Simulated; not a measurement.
Two isomers of CH7GaSSi: A = `[CH3][Ga]([SiH3])[SH]`, B = `C[SiH](S)[GaH2]`.

Computed with an electronic-structure code on PBE0-D4/def2-TZVP structures; ΔE is electronic, products minus reactants. CCSD(T)/CBS adds triple-zeta CCSD(T) − MP2 to the extrapolated MP2 energy (def2 sets, frozen cores). Functionals use def2-TZVPP. B3LYP here is the variant with VWN-RPA as its local correlation; programs differ in this. For Ga outer-core shells are correlated without core-valence functions, which leaves a few kJ/mol of doubt a bond. Scalar relativity is left out up to krypton. Each species was taken in one conformer, which may not be the lowest. Close contacts that the SMILES don't draw, and that count in the energies: Ga···S 2.78 Å in `C[SiH](S)[GaH2]`.

(1) Which is lower in electronic energy at CCSD(T)/CBS, and by how much? (Best estimate.)

(2) Give E(B) − E(A) in kJ/mol with B3LYP, PBE0-D4, r2SCAN-D4, CCSD(T)/def2-TZVPP, CCSD/def2-TZVPP, B3LYP-D4, MP2/def2-TZVPP. (An estimate is asked.)

Largest T1 diagnostic: 0.013.

Results:

(1) Computed: A, by 50.6 kJ/mol.

(2) Computed: B3LYP 55.7, PBE0-D4 41.3, r2SCAN-D4 40.3, CCSD(T)/def2-TZVPP 53.3, CCSD/def2-TZVPP 56.5, B3LYP-D4 49.3, MP2/def2-TZVPP 51.6. None reverses the order clearly.

In def2-TZVPP, CCSD(T) changes the Hartree–Fock value by −15.5 kJ/mol (the triples alone add −3.2 kJ/mol) and MP2 changes it by −17.2 kJ/mol. The D4 term adds −6.4 kJ/mol with B3LYP and −3.1 kJ/mol with PBE0; it sums over pairs of atoms, weighted by their polarisabilities, and B3LYP, whose exchange is more repulsive, gets the larger term.

Wall-clock times of runs on species here (11 atoms): PBE0-D4/def2-TZVPP single point (2 runs), 3.3 to 3.6 s each; B3LYP-D4/def2-TZVPP single point (2 runs), 4.9 to 5.5 s each; PBE0-D4/def2-TZVP relaxation (2 runs), 46 s to 1.8 min each; CCSD(T)/def2-TZVPP single point (2 runs), 2.3 to 2.5 min each. They ran on 4 threads of Arm Neoverse V2. The hosts were shared, so the times are rough. The program was a development build.
